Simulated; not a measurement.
Consider the ligand exchange at the Si–S bond: `OCS[SiH2]S` + NH₃ → `N[SiH2]S` + `OCS`.

Isolated molecules relaxed with PBE0-D4/def2-TZVP; ΔE leaves out vibrations. CCSD(T)/CBS is the MP2 limit (def2-TZVPP, def2-QZVPP) plus CCSD(T) − MP2 in def2-TZVPP, frozen cores. This one scheme is used for every species. DFT in def2-TZVPP. Each species was taken in one conformer, which may not be the lowest.

`OCS[SiH2]S`:

```xyz
11

O    -1.399    1.443    0.716
C    -1.342    0.787   -0.496
S    -1.295   -1.059   -0.363
Si    0.788   -1.297   -0.128
S     1.470   -0.138    1.563
H    -0.562    1.295    1.178
H    -0.491    1.095   -1.114
H    -2.263    1.001   -1.037
H     1.031   -2.743    0.076
H     1.560   -0.790   -1.292
H     2.503    0.406    0.898
```

NH₃:

Z-matrix (Å, degrees):
```
N
H 1 1.013
H 1 1.013 2 107.1
H 1 1.013 2 107.1 3 -114.5
```

`N[SiH2]S`:

```xyz
8

N     1.264    0.315   -0.590
Si   -0.272   -0.315   -0.202
S    -1.219    0.821    1.360
H     1.379    0.921   -1.385
H     1.971    0.471    0.109
H    -0.199   -1.710    0.301
H    -1.053   -0.266   -1.463
H    -1.872   -0.237    1.870
```

`OCS`:

Cartesian coordinates in Å:
```
O 0.557 -0.212 -1.091
C -0.354 0.080 -0.061
S 0.457 0.981 1.261
H 0.097 -0.728 -1.760
H -1.155 0.750 -0.397
H -0.809 -0.827 0.347
H 1.205 -0.043 1.702
```

| level | ΔE (eV) |
| --- | --- |
| PBE-D4 | 0.40 |
| PBE | 0.32 |
| r2SCAN | 0.29 |
| MP2/def2-TZVPP | 0.27 |
| CCSD(T)/def2-TZVPP | 0.23 |
| HF/def2-QZVPP | -0.06 |
| HF/CBS(def2) | -0.06 |
| MP2/CBS(def2) | 0.30 |

What does CCSD(T)/CBS give? (Best estimate.)

The program gave: +0.25 eV. The listed levels differ from it by 0.15, 0.07, 0.04, 0.02, -0.02, -0.31, -0.31, 0.05 eV.

Largest T1 diagnostic among the species: 0.012.

In def2-TZVPP, CCSD(T) changes the Hartree–Fock value by +0.27 eV (the triples alone add +0.07 eV) and MP2 changes it by +0.32 eV. The D4 term adds +0.13 eV with B3LYP and +0.07 eV with PBE0; it sums over pairs of atoms, weighted by their polarisabilities, and B3LYP, whose exchange is more repulsive, gets the larger term.

B3LYP here is the variant with VWN-RPA as its local correlation; programs differ in this.

CCSD(T)/CBS has its own doubt, a few kJ/mol and more with outer-core shells, so smaller differences from it don't rank the levels.

Wall times of runs on species here (4 to 11 atoms): PBE-D4/def2-TZVPP single point (4 runs), 1.1 to 2.4 s each on 2 to 4 threads; PBE0-D4/def2-TZVPP single point (4 runs), 0.46 to 3 s each on 2 to 4 threads; CCSD(T)/def2-QZVPP single point, 10 s on 2 threads; CCSD(T)/def2-TZVPP single point (4 runs), 1.6 s to 1.7 min each on 2 to 4 threads; PBE0-D4/def2-TZVP relaxation (4 runs), 2.4 to 58 s each on 2 to 4 threads; PBE0-D4/def2-TZVP vibrational analysis (3 runs), 7.5 to 75 s each on 2 threads. They ran on various AMD EPYC, Arm Neoverse and Intel Xeon processors. The hosts were shared with other jobs. The program was a development build.
